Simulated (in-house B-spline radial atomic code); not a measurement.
## OLYP excitations of Pa VI (Pa5+)

Method: OLYP. Computed with a B-spline radial code for spherical atoms: linear response of the closed shell [Xe] 4f14 5d10 6s2 6p6 with the functional's adiabatic kernel; scalar-relativistic (spin-free one-electron X2C), finite nucleus, no spin-orbit coupling, no double excitations, S, P, D and F terms only; shells from n = 4 respond. Only terms of natural parity with L up to 3 were computed.

Spin-orbit coupling is strong here, so these LS terms don't match observed levels.

Command:
```bash
python run_td.py task.json out
```
Settings (radii: box in bohr, nucleus in fm):
```
Z                        91
electrons                86
configuration            [Xe] 4f14 5d10 6s2 6p6
hamiltonian              x2c
method                   optx,lyp
box_radius               16.35
rms_radius               5.69952
intervals                70
```

Time taken, with all properties: 6.9 s on 1 thread of Arm Neoverse N1, on a shared host.

The lowest states, in the order of their Tamm-Dancoff energies; the method's threshold (minus the highest occupied level) is 70.32 eV. Labels give the largest channel, * marks a mixed state, and oscillator strengths are full-response dipole values. Semilocal kernels can invert the small singlet-triplet splittings of Rydberg terms. Energies in eV:

```
     state  full response  Tamm-Dancoff  oscillator strength
6p → 5f 3D              ?             ?                    -
6p → 5f 1D         18.909        19.121                    -
6p → 6d 3P         25.249        25.350                    -
6p → 6d 3F         25.591        25.691                    -
6p → 6d 1F         27.205        27.235                    -
6p → 7s 3P              ?             ?                    -
```

**Question.** Where does 6p → 7s 3P lie?

**Answer.** At 30.63 eV in full response, 30.65 eV in Tamm-Dancoff.

**Question.** Where does 6p → 5f 3D lie?

**Answer.** At 15.684 eV in full response, 15.771 eV in Tamm-Dancoff.

**Question.** How large is the singlet-triplet splitting of 6p → 5f (D terms) in Tamm-Dancoff?

**Answer.** 3.35 eV, from the unrounded values.

**Question.** What polarisabilities and dispersion coefficient does the method give?

**Answer.** Dipole 6.038 bohr³, quadrupole 20.6 bohr⁵, C6 39.16 hartree·bohr⁶ for two such species.
